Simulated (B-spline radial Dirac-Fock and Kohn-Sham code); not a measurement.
## 5p3/2 photoionisation of Cm³⁺ near threshold

System: the Cm³⁺ ion, [Rn] 5f7. The computed 5p3/2 threshold is 276.3 eV; without correlation, outer thresholds are uncertain by 1 to 2 eV. With an open shell the threshold is an average over the terms of the final ion.

Method: a relativistic central-field model (Hartree-Slater potential of the initial state, Latter tail, multipole expansion of the photon field, Dirac-Fock thresholds). Computed with a B-spline atomic structure program. Interchannel coupling and autoionising resonances are not included, so magnitudes near threshold are approximate.

Question: How do σ and β run from threshold to 400 eV kinetic energy?

Answer: The cross section shows no minimum in this range. It is largest at the lowest energy, 0.305 Mb. β ranges from -0.67 (at 27.4 eV) to 0.45.

```
kinetic energy (eV)  σ (Mb)      β
                1.5   0.305  -0.57
                1.9   0.305  -0.57
                2.3   0.304  -0.58
                2.9   0.303  -0.58
                3.7   0.301  -0.59
                4.6   0.300  -0.60
                5.7   0.297  -0.60
                7.2   0.295  -0.61
                9.0   0.292  -0.62
               11.2   0.288  -0.62
               14.0   0.284  -0.63
               17.5   0.278  -0.65
               21.9   0.270  -0.67
               27.4   0.262  -0.67
               34.2   0.254  -0.66
               42.8   0.244  -0.66
               53.5   0.234  -0.64
               66.9   0.223  -0.60
               83.7   0.211  -0.54
              104.7   0.198  -0.45
              130.9   0.184  -0.35
              163.6   0.169  -0.22
              204.6   0.153  -0.07
              255.8   0.137   0.10
              319.9   0.121   0.27
              400.0   0.104   0.45
```
